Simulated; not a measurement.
These are the eigenvalues of the occupied orbitals of an atom or ion with whole-number occupations (hartree). Method: Dirac Kohn-Sham, PBE, spin-unpolarised, spherical densities, finite nucleus; Fermi nuclear charge, rms radius of each element as measured or else 0.836 A^(1/3) + 0.57 fm; computed with a radial shooting solver on a logarithmic mesh with Libxc functionals.

1s1/2: -5255.593
2s1/2: -1040.032
2p1/2: -1008.450
2p3/2: -793.5830
3s1/2: -292.6748
3p1/2: -277.9116
3p3/2: -227.2188
3d3/2: -203.9976
3d5/2: -194.2447
4s1/2: -100.3353
4p1/2: -93.43285
4p3/2: -79.47319
4d3/2: -68.57377
4d5/2: -66.06892
4f5/2: -51.76272
4f7/2: -51.05302
5s1/2: -44.69572
5p1/2: -41.69419
5p3/2: -37.41341
5d3/2: -32.77897

Which element is it, and in what charge state? The configuration may be excited. Open shells, if any, fill j = l - 1/2 first.

Answer. Z = 100, fermium, charge +30: Fm30+ in [Xe] 4f14 5d2. The list shows which subshells hold electrons but not how many an open one holds; the 1s level, -5255.6 hartree, gives Z - s = 102.5 by -(Z - s)^2/2, which with screening and relativity narrows Z to a few neighbours, and the depths of the outer levels then fix element, charge and occupations together.

Time and hardware: the run behind this needed 0.16 s on one thread (processor not recorded).
